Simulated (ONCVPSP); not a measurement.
# PBEsol ONCV dataset for dysprosium, scalar-relativistic all-electron reference.

- Element: Dy
- Generator: ONCVPSP 4.0.1
- Type: optimised norm-conserving Vanderbilt (ONCV)
- Functional: PBEsol
- Relativity: scalar-relativistic
- Frozen core: [Xe]
- Valence charge: 12
- Reference configuration: 4f10 5d1 6s1
- Partial waves: 6s: rc 3.10 bohr, ncon 4, nbas 9, qcut 2.2 1/bohr, 3 projectors, debl 2.4 Ha; p scattering state at 0.34 Ha: rc 3.10 bohr, ncon 4, nbas 8, qcut 3 1/bohr, 2 projectors, debl 1.9 Ha; 5d: rc 3.55 bohr, ncon 3, nbas 7, qcut 4.9 1/bohr, 3 projectors, debl 2.6 Ha; 4f: rc 1.10 bohr, ncon 4, nbas 9, qcut 15.1 1/bohr, 2 projectors, debl 1.1 Ha
- Local potential: polynomial inside 0.70 bohr (lpopt 4, dvloc0 1 Ha)
- Core correction: polynomial model core, fcfact 0.55

Question: Does the generator finish with these settings?

Answer: No. ONCVPSP 4.0.1 stopped with "sratom123: lschfb convergence ERROR n,l,iter= 4 3 4": the all-electron bound-state solver failed for one shell.

The ONCVPSP run behind this lasted 0.04 s of wall time on one thread (processor not recorded).
